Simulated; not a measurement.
All-electron atom: Hg4+ in [Kr] 4d10 4f14 5s2 5p5.75 5d8 6s0.25 (fractional occupations, a model configuration). Method: scalar-relativistic Kohn-Sham, BLYP, spin-unpolarised, spherical densities, finite nucleus; Fermi nuclear charge, rms radius 5.4648 fm; computed with a radial shooting solver on a logarithmic mesh with Libxc functionals.

Local quantities along the radius. ELF = 1/(1 + alpha^2) is the electron localisation function; alpha = (tau - tau_W)/tau_unif compares the Pauli kinetic energy density with that of the uniform gas. tau is taken from the large components.

```
   r/bohr * ELF (the largest magnitude, 0.999, reaches the edge; | marks zero)
 0.001515 |                                                      *
 0.001763 |                                                      *
 0.002036 |                                                      *
 0.002352 |                                                      *
 0.002738 |                                                      *
 0.003162 |                                                      *
 0.003681 |                                                      *
 0.004251 |                                                      *
 0.004909 |                                                      *
 0.005715 |                                                      *
   0.0066 |                                                     *
 0.007623 |                                                     *
 0.008874 |                                                    *
  0.01025 |                                                   *
  0.01193 |                                               *
  0.01378 |                                          *
  0.01591 |                                 *
  0.01853 |                        *
  0.02139 |                   *
  0.02491 |                 *
  0.02876 |                     *
  0.03322 |                           *
  0.03867 |                                  *
  0.04466 |                                       *
  0.05158 |                                        *
  0.06005 |                                     *
  0.06935 |                             *
  0.08073 |                     *
  0.09324 |                  *
   0.1077 |                       *
   0.1254 |                                *
   0.1448 |                                      *
   0.1672 |                                      *
   0.1946 |                             *
   0.2248 |                  *
   0.2617 |               *
   0.3022 |                        *
    0.349 |                                   *
   0.4063 |                                      *
   0.4692 |                                    *
   0.5463 |                           *
   0.6309 |                  *
   0.7286 |                 *
   0.8482 |                        *
   0.9796 |                                 *
    1.131 |                                   *
    1.317 |                                *
    1.521 |                         *
    1.771 |                 *
    2.045 |          *
    2.362 |    *
    2.749 | *
    3.175 |*
    3.667 *
    4.269 *
     4.93 *
```

On this mesh the ELF has minima near r = 0.025, 0.093, 0.26, 0.73 bohr, which separate the shells, and maxima near 0.052 (0.74), 0.14 (0.70), 0.41 (0.72), 1.1 (0.66).

Time and hardware: the run behind this took 0.14 s on one thread (processor not recorded).
